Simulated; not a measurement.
## Nudged elastic band run: BrFGeH4

Input:

```yaml
crystal:
  periodic: [false, false, false]
  atoms:
    - { symbol: Ge, position_ang: [-0.891699, 0.209848, -0.245591] }
    - { symbol: Br, position_ang: [0.108753, 0.405872, 1.887012] }
    - { symbol: H, position_ang: [-0.803456, -1.267279, -0.64088] }
    - { symbol: H, position_ang: [-2.346224, 0.668042, -0.048076] }
    - { symbol: H, position_ang: [-0.118391, 1.143522, -1.182165] }
    - { symbol: H, position_ang: [1.902586, -0.444118, 0.544868] }
    - { symbol: F, position_ang: [2.148431, -0.715887, -0.315167] }
basis:
  gaussian: { orbitals: def2-SVP }
hamiltonian:
  xc: b3lyp
neb:
  order_check: false
  images: 5
  f_tol: 0.05
  max_iterations: 60
  final_atoms:
    - { symbol: Ge, position_ang: [-0.73704554, -0.13011607, -0.87170253] }
    - { symbol: Br, position_ang: [1.81468665, 0.86591942, 2.60333734] }
    - { symbol: H, position_ang: [-1.05637421, -1.14412022, -1.98052943] }
    - { symbol: H, position_ang: [-1.8599373, -0.00793945, 0.16889808] }
    - { symbol: H, position_ang: [-0.26554309, 1.22548077, -1.41835617] }
    - { symbol: H, position_ang: [1.45270633, 0.00646839, 1.50726133] }
    - { symbol: F, position_ang: [0.65150716, -0.81569283, -0.00890762] }
  initial_path:
    images:
      - { positions_ang: [[-0.891699, 0.209848, -0.245591], [0.108753, 0.405872, 1.887012], [-0.803456, -1.267279, -0.64088], [-2.346224, 0.668042, -0.048076], [-0.118391, 1.143522, -1.182165], [1.902586, -0.444118, 0.544868], [2.148431, -0.715887, -0.315167]] }
      - { positions_ang: [[-0.79872141, 0.15832626, -0.30722645], [0.20454964, 0.44037485, 1.97314562], [-0.79436766, -1.29365734, -0.74251477], [-2.22249369, 0.61784021, 0.00645583], [-0.09020981, 1.13960437, -1.22178542], [1.8030239, -0.38901951, 0.62199966], [1.89821903, -0.67346884, -0.33007348]] }
      - { positions_ang: [[-0.70574382, 0.10680453, -0.36886189], [0.30034628, 0.47487769, 2.05927925], [-0.78527933, -1.32003569, -0.84414954], [-2.09876338, 0.56763843, 0.06098767], [-0.06202861, 1.13568675, -1.26140584], [1.7034618, -0.33392103, 0.69913132], [1.64800706, -0.63105068, -0.34497996]] }
      - { positions_ang: [[-0.61276624, 0.05528279, -0.43049734], [0.39614292, 0.50938054, 2.14541287], [-0.77619099, -1.34641403, -0.94578431], [-1.97503307, 0.51743664, 0.1155195], [-0.03384742, 1.13176912, -1.30102626], [1.6038997, -0.27882254, 0.77626298], [1.39779508, -0.58863252, -0.35988645]] }
      - { positions_ang: [[-0.65419267, -0.00651683, -0.57756574], [0.86899083, 0.62822683, 2.29805436], [-0.8695854, -1.27898276, -1.29069935], [-1.93666781, 0.34231128, 0.13331236], [-0.11107931, 1.16300634, -1.34013623], [1.55350191, -0.18372557, 1.0199291], [1.14903244, -0.66431929, -0.2428935]] }
      - { positions_ang: [[-0.69561911, -0.06831645, -0.72463414], [1.34183874, 0.74707312, 2.45069585], [-0.9629798, -1.21155149, -1.63561439], [-1.89830256, 0.16718591, 0.15110522], [-0.1883112, 1.19424355, -1.3792462], [1.50310412, -0.08862859, 1.26359522], [0.9002698, -0.74000606, -0.12590056]] }
      - { positions_ang: [[-0.73704554, -0.13011607, -0.87170253], [1.81468665, 0.86591942, 2.60333734], [-1.05637421, -1.14412022, -1.98052943], [-1.8599373, -0.00793945, 0.16889808], [-0.26554309, 1.22548077, -1.41835617], [1.45270633, 0.00646839, 1.50726133], [0.65150716, -0.81569283, -0.00890762]] }
```

Command:

```bash
$ dft run input.yaml --threads 2 --pin off --max-ram 3072MiB --backend cpu --events-out ev --progress --plain --runs-dir out
```

Output, in part (warnings, iteration lines, the closing report on the highest movable image, with atoms numbered from 0):

```
NEB end point (image 0): max|allowed force component| = 2.175e-2 eV/Å (the criterion of neb.relax_end_points is 1.000e-2)
NEB end point (image 6): max|allowed force component| = 2.114e-2 eV/Å (the criterion of neb.relax_end_points is 1.000e-2)
NEB iter   1: max|band force component| = 3.699e0 eV/Å  barrier→ = 1.4921 eV  barrier← = 1.4149 eV  Δτ_max = 0.2000 Å  (169 SCF iters)
NEB iter   2: max|band force component| = 1.260e0 eV/Å  barrier→ = 1.2121 eV  barrier← = 1.1349 eV  Δτ_max = 0.2000 Å  (140 SCF iters)
NEB iter   3: max|band force component| = 1.117e0 eV/Å  barrier→ = 1.1777 eV  barrier← = 1.1005 eV  Δτ_max = 0.1469 Å  (143 SCF iters)
NEB iter   4: max|band force component| = 9.310e-1 eV/Å  barrier→ = 1.0781 eV  barrier← = 1.0008 eV  Δτ_max = 0.1935 Å  (132 SCF iters)
NEB iter   5: max|band force component| = 5.221e-1 eV/Å  barrier→ = 1.0401 eV  barrier← = 0.9629 eV  Δτ_max = 0.1027 Å  (136 SCF iters)
NEB iter   6: max|band force component| = 3.927e-1 eV/Å  barrier→ = 1.0263 eV  barrier← = 0.9491 eV  CI = image 3  Δτ_max = 0.1948 Å  (127 SCF iters)
NEB iter   7: max|band force component| = 5.703e-1 eV/Å  barrier→ = 1.1305 eV  barrier← = 1.0533 eV  CI = image 3  Δτ_max = 0.0967 Å  (132 SCF iters)
NEB iter   8: max|band force component| = 2.354e-1 eV/Å  barrier→ = 1.1139 eV  barrier← = 1.0367 eV  CI = image 3  Δτ_max = 0.0665 Å  (123 SCF iters)
NEB iter   9: max|band force component| = 1.246e-1 eV/Å  barrier→ = 1.1036 eV  barrier← = 1.0264 eV  CI = image 3  Δτ_max = 0.0662 Å  (120 SCF iters)
NEB iter  10: max|band force component| = 2.197e-1 eV/Å  barrier→ = 1.0935 eV  barrier← = 1.0163 eV  CI = image 3  Δτ_max = 0.0333 Å  (118 SCF iters)
NEB iter  11: max|band force component| = 9.313e-2 eV/Å  barrier→ = 1.0903 eV  barrier← = 1.0131 eV  CI = image 3  Δτ_max = 0.0666 Å  (123 SCF iters)
NEB iter  12: max|band force component| = 8.927e-2 eV/Å  barrier→ = 1.0847 eV  barrier← = 1.0075 eV  CI = image 3  Δτ_max = 0.0666 Å  (117 SCF iters)
NEB iter  13: max|band force component| = 1.850e-1 eV/Å  barrier→ = 1.0829 eV  barrier← = 1.0057 eV  CI = image 3  Δτ_max = 0.0333 Å  (118 SCF iters)
NEB iter  14: max|band force component| = 6.660e-2 eV/Å  barrier→ = 1.0802 eV  barrier← = 1.0030 eV  CI = image 3  Δτ_max = 0.0660 Å  (119 SCF iters)
NEB iter  15: max|band force component| = 5.701e-2 eV/Å  barrier→ = 1.0789 eV  barrier← = 1.0017 eV  CI = image 3  Δτ_max = 0.0524 Å  (119 SCF iters)
NEB iter  16: max|band force component| = 6.202e-2 eV/Å  barrier→ = 1.0785 eV  barrier← = 1.0013 eV  CI = image 3  Δτ_max = 0.0262 Å  (116 SCF iters)
NEB iter  17: max|band force component| = 2.556e-2 eV/Å  barrier→ = 1.0780 eV  barrier← = 1.0008 eV  CI = image 3  Δτ_max = 0.0000 Å  (243 SCF iters)
Total energy: -129330.73643007 eV, -4752.8169002832 hartree
Atom 0 at    -0.558339     0.061082    -0.480237 Å, force     0.020268     0.009589     0.000567 eV/Å
Atom 1 at     0.722797     1.084843     1.798506 Å, force    -0.012498    -0.005595    -0.010762 eV/Å
Atom 2 at    -0.665021    -1.093417    -1.501484 Å, force     0.002016    -0.000591    -0.002974 eV/Å
Atom 3 at    -1.809114     0.045435     0.403011 Å, force    -0.001626    -0.001535     0.009725 eV/Å
Atom 4 at    -0.151669     1.352638    -1.190604 Å, force    -0.007770     0.005411    -0.004156 eV/Å
Atom 5 at     1.328849    -0.414862     0.887655 Å, force     0.020347     0.016401     0.021242 eV/Å
Atom 6 at     1.132498    -1.035719     0.083153 Å, force    -0.020737    -0.023680    -0.013643 eV/Å
Dipole moment:    -0.308940    -0.181971    -0.492282 e Å
```

It converged. A vibrational analysis at the climbing image gives one clearly imaginary mode, 249i cm⁻¹: a first-order saddle point. The orbitals stay closed-shell, which can raise the energy where a bond breaks towards radicals; this wasn't checked here.

Final band (atoms are numbered from 1 in the order of the input):

| image | path coordinate (Å) | energy (eV) | Ge1–Br2 (Å) | H6–F7 (Å) | Ge1–F7 (Å) |
| --- | --- | --- | --- | --- | --- |
| 0 | 0.00 | 0.00 | 2.36 | 0.93 | 3.18 |
| 1 | 0.92 | 0.04 | 2.37 | 0.93 | 3.26 |
| 2 | 1.84 | 0.44 | 2.44 | 0.94 | 2.78 |
| 3 | 2.75 | 1.08 | 2.81 | 1.04 | 2.09 |
| 4 | 3.46 | 0.39 | 3.25 | 1.54 | 1.82 |
| 5 | 4.16 | 0.09 | 3.91 | 1.86 | 1.78 |
| 6 | 4.86 | 0.08 | 4.42 | 1.90 | 1.77 |

Time of the run: 3.2 min on 2 threads of Arm Neoverse V1, on a shared host, peak memory 0.23 GiB.
